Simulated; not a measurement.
`[CH3][GeH2][C]#N` → `[CH2]` (triplet) + `N#[C][GeH3]`  (formal loss of a carbene)

Gas-phase electronic energies from the program, PBE0-D4/def2-TZVP geometries. CCSD(T)/CBS adds triple-zeta CCSD(T) − MP2 to the extrapolated MP2 energy (def2 sets, frozen cores). This one scheme is used for every species. Functionals use def2-TZVPP. Triplets are unrestricted, without spin–orbit coupling. For Ge outer-core shells are correlated without core-valence functions, which leaves a few kJ/mol of doubt a bond. Scalar relativity is left out up to krypton.

| level | ΔE (kcal/mol) |
| --- | --- |
| r2SCANh-D4 | 107.2 |
| B2PLYP | 110.8 |

**Question.** What does CCSD(T)/CBS give? (An estimate is asked.)

**Answer.** Computed: +113.2 kcal/mol. The listed levels differ from it by -6.0, -2.4 kcal/mol.

Largest T1 diagnostic among the species: 0.013.

The D4 term adds +2.1 kcal/mol with B3LYP and +1.2 kcal/mol with PBE0; it sums over pairs of atoms, weighted by their polarisabilities, and B3LYP, whose exchange is more repulsive, gets the larger term. At CCSD(T), def2-SVP lies −7.2 kcal/mol from the extrapolated value and def2-TZVPP −2.6 kcal/mol. From PBE to PBE0 (25 % exact exchange), in def2-TZVPP and without D4, ΔE moves by −1.7 kcal/mol.

B3LYP here is the variant with VWN-RPA as its local correlation; programs differ in this.

CCSD(T)/CBS has its own doubt, a few kJ/mol and more with outer-core shells, so smaller differences from it don't rank the levels.

Wall times of runs on species here (3 to 9 atoms): PBE0-D4/def2-TZVPP single point (3 runs), 0.5 to 4.7 s each; r2SCANh-D4/def2-TZVPP single point (3 runs), 0.81 to 7.1 s each; PBE0-D4/def2-TZVP relaxation (3 runs), 2.4 to 23 s each; PBE0-D4/def2-TZVP vibrational analysis (3 runs), 1.9 s to 4.5 min each. They ran on 2 to 4 threads of AMD EPYC 7R13 or Arm Neoverse V1 (where recorded). Some hosts were shared, and the program was a development build.
